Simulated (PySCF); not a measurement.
Here is a job for PySCF on the C2F3 radical with one C–F bond (C2–F5) stretched to 2.2 times its length. The problems refer to the first SCF solution, `mf`.
```python
from pyscf import gto, scf, dft

mol = gto.Mole()
mol.atom = '''
    C    -0.020970    0.188015    0.950683
    C     0.006310    0.221824   -0.350256
    F    -0.034822   -0.774284    1.829280
    F     0.015706    1.338809   -1.053298
    F     0.055987   -2.109241   -2.167480
'''
mol.basis = 'cc-pvdz'
mol.charge = 0
mol.spin = 1
mol.verbose = 4
mol.build()

mf = dft.UKS(mol)
mf.xc = 'pbe0'
mf.kernel()
mo_i, mo_e, stable_i, stable_e = mf.stability(internal=True, external=False, return_status=True, nroots=6, tol=1e-6)
print('internally stable:', stable_i, ' externally stable:', stable_e)
if not stable_i:
    umf = mf.copy()
    umf.scf_summary = {}
    umf.kernel(umf.make_rdm1(mo_i, mf.mo_occ))
```

Problem. Estimate the HOMO energy that PBE0/cc-pVDZ (PySCF) returns for this input.

Solution. -7.67 eV

Problem. Estimate the number of basis functions that PBE0/cc-pVDZ returns for this input.

Solution. 70

Problem. Give the total energy at the level PBE0/cc-pVDZ.

Solution. -375.0846 Eh

Problem. Estimate the <S^2> that PBE0/cc-pVDZ returns for this input.

Solution. 0.751

Problem. Predict the nuclear repulsion energy from PBE0/cc-pVDZ.

Solution. 133.5338 Eh

Problem. Give the Mulliken (on the basis functions themselves) charges in atom order at the level PBE0/cc-pVDZ.

Solution. C1 0.10, C2 0.07, F3 -0.07, F4 -0.10, F5 0.01

These values belong to the state on which the first SCF converged, which the stability analysis finds internally unstable. Following the instability (`umf`) gives a lower solution, at -375.0855 Eh with <S^2> = 0.969.
